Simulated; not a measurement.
Numerical settings for the einsteinium ion Es91+, [He] 2s2 2p4. All-electron calculation, Dirac Kohn-Sham, PBE, spin-unpolarised, spherical densities, point nucleus; open shells are shared between the two j in proportion to 2j + 1. Program: a radial shooting solver on a logarithmic mesh with Libxc functionals. The defaults (mesh step 0.008 in ln r, mesh end at 40 bohr or more with all orbitals vanishing there, Anderson mixing 0.5 over 9 steps, residual threshold near 1e-9 with the energy settled to 1e-9 hartree or 1e-11 of itself, here a cap of 63 iterations) give E = -19325.299 hartree and 2p3/2 at -30493 eV in 12 iterations. Run on one thread of a shared host, so times are rough (Arm Neoverse V2): 0.03 s of CPU time, 0.03 s wall, 12 iterations on 2476 mesh points. Changes against that run (0 stands for a change within the tolerance of the run):

setting	iterations	converged	E (mhartree)	e(2p3/2) (meV)	CPU (s)
mesh step in ln r 0.005	12	yes	0	0	0.05
mesh step in ln r 0.03	12	yes	+0.000588	0	0.01
mesh step in ln r 0.003	12	yes	0	0	0.08
mesh end (bohr) 2	12	yes	0	0	0.03
mesh end (bohr) 3	12	yes	0	0	0.03
residual threshold 0.1	6	yes	0	+39.9	0.02
residual threshold 0.001	6	yes	0	+39.9	0.02
mixing 0.2	13	yes	0	0	0.03
linear mixing, mixing 0.8	16	yes	0	0	0.04
linear mixing, mixing 1	9	yes	0	0	0.02
mixing history 20	15	yes	0	0	0.04
iteration cap 5	5	no	0	+39.9	0.01

No run marked as converged misses the energy by more than 1 mhartree. A mesh that ends early acts as a hard wall.
